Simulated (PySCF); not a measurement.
Isomers of C4H3F3S, one GFN2-xTB conformer each. Single-point energies are computed at PBE0/pcSseg-1 (PySCF, gas phase, no added dispersion term), electronic only.

**Question.** Rank them by PBE0/pcSseg-1 energy, lowest first (kcal/mol).
A. `[F:1][C:2]([F:3])=[C:4]([F:5])[CH2:6][CH:7]=[S:8]` with C2–C4–C6–C7 -110°, C4–C6–C7–S8 133°
B. `[F:1][C:2]([F:3])([F:4])[S:5][C:6]1=[CH:7][CH2:8]1` with C2–S5–C6–C7 180°

**Answer.** A (0.0), B (13.3).

As drawn, the lower has a C=S bond, which the higher lacks; the higher has a three-membered ring, which the lower lacks. GFN2-xTB itself gives, in the same order: 0.0, 22.3. Both levels put the same isomer lowest.

**Question.** Which frontier levels, dipoles and rotational constants go with these structures?

**Answer.** 
```csv
SMILES,"HOMO (eV, PBE0/pcSseg-1)",LUMO (eV),dipole (D),"A, B, C (MHz)"
FC(F)=C(F)CC=S,-6.82,-2.60,1.40,"3067, 854.0, 718.5"
FC(F)(F)SC1=CC1,-6.94,-0.33,1.39,"3312, 1286, 1111"
```

Run times: of two timed runs behind this (PBE0/pcSseg-1 NMR shielding; inputs of 11 atoms), the shorter took 18 s of wall time and the longer 19 s, on one thread of Arm Neoverse V1 or Arm Neoverse V2. The hosts were shared with other jobs.
